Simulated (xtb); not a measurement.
xtb input (GFN1-xTB):

```bash
xtb mol.xyz --gfn 1 --opt tight --chrg 0 --uhf 2
```
mol.xyz:
```
2

As    -0.00000000    -0.00000000    -0.04516217
H      0.00000000     0.00000000     1.49035146
```

End of the output:

```
         :::::::::::::::::::::::::::::::::::::::::::::::::::::
         ::                     SUMMARY                     ::
         :::::::::::::::::::::::::::::::::::::::::::::::::::::
         :: total energy              -2.788352201454 Eh    ::
         :: gradient norm              0.000006442853 Eh/a0 ::
         :: HOMO-LUMO gap              4.623270826047 eV    ::
         ::.................................................::
         :: SCC energy                -2.792741682403 Eh    ::
         :: -> electrostatic           0.000605262671 Eh    ::
         :: repulsion energy           0.004539600934 Eh    ::
         :: dispersion energy         -0.000150119985 Eh    ::
         :: halogen bond corr.         0.000000000000 Eh    ::
         :: add. restraining           0.000000000000 Eh    ::
         :: total charge              -0.000000000000 e     ::
         :::::::::::::::::::::::::::::::::::::::::::::::::::::

           -------------------------------------------------
          |                Property Printout                |
           -------------------------------------------------

    * Orbital Energies and Occupations

         #    Occupation            Energy/Eh            Energy/eV
      -------------------------------------------------------------
         1        2.0000           -0.6761365             -18.3986
         2        2.0000           -0.4428277             -12.0500
         3        1.0000           -0.3225416              -8.7768
         4        1.0000           -0.3225416              -8.7768 (HOMO)
         5                         -0.1526396              -4.1535 (LUMO)
         6                         -0.0638982              -1.7388
         7                         -0.0638982              -1.7388
         8                         -0.0638982              -1.7388
         9                         -0.0638982              -1.7388
        10                         -0.0576373              -1.5684
        11                          0.6089956              16.5716
      -------------------------------------------------------------
                  HL-Gap            0.1699021 Eh            4.6233 eV
             Fermi-level           -0.3101376 Eh           -8.4393 eV

  Mulliken/CM5 charges         n(s)   n(p)   n(d)
     1As    0.04291 -0.01600   1.924  3.008  0.025
     2H    -0.04291  0.01600   1.043  0.000  0.000

Wiberg/Mayer (AO) data.
largest (>0.10) Wiberg bond orders for each atom

 ---------------------------------------------------------------------------
     #   Z sym  total        # sym  WBO       # sym  WBO       # sym  WBO
 ---------------------------------------------------------------------------
     1  33 As   1.007 --     2 H    1.007
     2   1 H    1.007 --     1 As   1.007
 ---------------------------------------------------------------------------

Topologies differ in total number of bonds
Writing topology from bond orders to xtbtopo.mol

 dipole moment from electron density (au)
     X       Y       Z
  -0.0000  -0.0000   0.0363  total (Debye):    0.092

           -------------------------------------------------
          |                Geometry Summary                 |
           -------------------------------------------------

      molecular mass/u    :       75.9295353
   center of mass at/Å    :        0.0000000       0.0000000      -0.0171814
  moments of inertia/u·Å² :        0.0000000E+00   0.2297545E+01   0.2297545E+01
rotational constants/cm⁻¹ :             Infinity   0.7337238E+01   0.7337238E+01

optimized geometry written to: xtbopt.xyz

           -------------------------------------------------
          | TOTAL ENERGY               -2.788352201454 Eh   |
          | GRADIENT NORM               0.000006442853 Eh/α |
          | HOMO-LUMO GAP               4.623270826047 eV   |
           -------------------------------------------------

------------------------------------------------------------------------
------------------------------------------------------------------------
Note: The following floating-point exceptions are signalling: IEEE_DIVIDE_BY_ZERO IEEE_DENORMAL
normal termination of xtb
 total:
 SCF:
 ANC optimizer:
```
